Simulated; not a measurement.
Valence configurations of Pa II (all share [Rn]). All-electron calculation, Dirac Kohn-Sham, PBE, spin-unpolarised, spherical densities, finite nucleus; open shells fill j = l - 1/2 first; Fermi nuclear charge, rms radius 5.6995 fm. Program: a radial shooting solver on a logarithmic mesh with Libxc functionals. Energies are relative to 5f2 7s2; eigenvalues in eV.

5f2 7s2: E (eV) 0.000; e(5f5/2) -9.673; e(7s1/2) -9.711
7s2 7p2: E (eV) 15.245; e(7p1/2) -8.840; e(7s1/2) -13.008
5f3 7s1: E (eV) 1.445; e(5f5/2) -5.839; e(7s1/2) -8.536
5f1 6d1 7s2: E (eV) 1.708; e(5f5/2) -12.741; e(6d3/2) -10.000; e(7s1/2) -10.232
5f1.5 6d0.5 7s2: E (eV) 0.602; e(5f5/2) -11.168; e(6d3/2) -9.471; e(7s1/2) -9.978
5f1 7s2 7p1: E (eV) 5.328; e(5f5/2) -15.220; e(7p1/2) -7.692; e(7s1/2) -11.414
5f2.5 7s1.5: E (eV) 0.389; e(5f5/2) -7.623; e(7s1/2) -9.107
5f1.5 6d1.5 7s1: E (eV) 1.246; e(5f5/2) -9.710; e(6d3/2) -8.520; e(7s1/2) -9.297
5f2 6d1 7s1: E (eV) 0.887; e(5f5/2) -8.296; e(6d3/2) -8.036; e(7s1/2) -9.043
5f3 6d1: E (eV) 2.927; e(5f5/2) -4.804; e(6d3/2) -6.408

NIST lists [Rn] 5f2 7s2 as the ground configuration; this level of theory agrees among the configurations tried. The energies are those of spherical spin-averaged densities, not of single terms.

Run times: 10 timed runs behind this took 0.17 to 0.21 s of wall time each (median 0.2 s), on one thread (processor not recorded).
